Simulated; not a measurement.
A set of 12 reactions (bond dissociation), with CCSD(T)/CBS values in kJ/mol:

```tsv
reaction	ΔE
`C[SiH2][SnH3]` → `C[SiH2]`• + `[SnH3]`•	302.7
`O[SiH](O)O[Si](O)(F)F` → `[O][Si](O)(F)F`• + `O[SiH]O`•	643.4
`[SiH3]N[SiH2]Br` → Br• + `[SiH2]N[SiH3]`•	435.5
`OC[SiH2][SeH]` → `[CH2]O`• + `[SiH2][SeH]`•	337.5
`FC(F)(F)C(F)(F)F` → `F[C](F)C(F)(F)F`• + F•	537.4
`C[O][SnH]([CH3])[SH]` → `C[O]`• + `[CH3][SnH][SH]`•	365.2
`BNCOC=C` → `[CH2]OC=C`• + `B[NH]`•	438.6
`F[CH2][GaH][F]` → `[CH2]F`• + `[F][GaH]`•	314.8
`Cl[SiH](Cl)[O][GeH3]` → `[GeH3]`• + `[O][SiH](Cl)Cl`•	496.5
`CC[BH][GeH3]` → `[BH]CC`• + `[GeH3]`•	361.6
`CO[Si](S)(Cl)Cl` → Cl• + `CO[Si](S)Cl`•	481.4
`C[S][Mg][SH]` → `C[S][Mg]`• + `[SH]`•	372.5
```

Isolated molecules relaxed with PBE0-D4/def2-TZVP; ΔE leaves out vibrations. CCSD(T)/CBS adds triple-zeta CCSD(T) − MP2 to the extrapolated MP2 energy (def2 sets, frozen cores). This one scheme is used for every species, atoms too. Functionals use def2-TZVPP. B3LYP here is the variant with VWN-RPA as its local correlation; programs differ in this. No spin–orbit coupling; open shells (•) take unrestricted orbitals. Spin–orbit coupling would lower the free atoms: a little for Cl, F; clearly for Br. def2 core potentials past Kr. For Br, Ga, Ge, Mg, Se, Sn outer-core shells are correlated without core-valence functions, so the limit isn't a true one: a few kJ/mol of doubt a bond, and 10 to 20 or more in all where bonds break to atoms. Scalar relativity is left out up to krypton. One conformer a species, not always the lowest.

Task: Give the mean, mean absolute and largest difference (level minus CCSD(T)/CBS, kJ/mol) for: PBE-D4, r2SCAN-D4, PBE0-D4, ωB97X-V, ωB97M-V, r2SCAN, B3LYP, HF/def2-TZVPP, SCS-MP2/def2-TZVPP, CCSD/def2-TZVPP, CCSD(T)/def2-TZVPP, HF/def2-QZVPP, MP2/def2-QZVPP, CCSD/CBS(def2). (Estimate.)

Result: the program gave:
```tsv
level	mean	mean absolute	largest
PBE-D4	-28.0	28.0	-51.4
r2SCAN-D4	-34.4	34.4	-52.1
PBE0-D4	-26.0	26.0	-45.0
ωB97X-V	-10.0	10.0	-22.6
ωB97M-V	-10.2	11.0	-28.5
r2SCAN	-36.6	36.6	-55.2
B3LYP	-45.4	45.4	-66.1
HF/def2-TZVPP	-130.0	130.0	-183.2
SCS-MP2/def2-TZVPP	-1.7	9.6	25.9
CCSD/def2-TZVPP	-24.7	24.7	-36.9
CCSD(T)/def2-TZVPP	-15.9	15.9	-29.2
HF/def2-QZVPP	-130.4	130.4	-183.2
MP2/def2-QZVPP	16.0	16.9	38.9
CCSD/CBS(def2)	-8.8	8.8	-12.3
```

The largest T1 diagnostic in the set is 0.030, for `B[NH]`• (customary mark 0.045).

CCSD(T)/CBS is a level of theory with its own doubt, and the functionals carry their triple-zeta basis error, so these figures describe this set and don't rank the functionals.

Wall times of runs on species here (2 to 14 atoms): PBE-D4/def2-TZVPP single point (32 runs), 0.7 to 20 s each on 2 to 4 threads, plus one NVIDIA H100 GPU for 3 of the runs; B97M-V/def2-TZVPP single point (25 runs), 2 to 51 s each on 2 to 4 threads; PBE0-D4/def2-TZVP relaxation (32 runs), 1.9 s to 1.9 min each on 2 to 4 threads, plus one NVIDIA H100 GPU for 6 of the runs; PBE0-D4/def2-TZVP vibrational analysis (25 runs), 3.9 s to 4.2 min each on 2 to 4 threads, plus one NVIDIA H100 GPU for 2 of the runs. They ran on various AMD EPYC, Arm Neoverse and Intel Xeon processors (where recorded). Some hosts and some GPUs were shared, and the program was a development build.
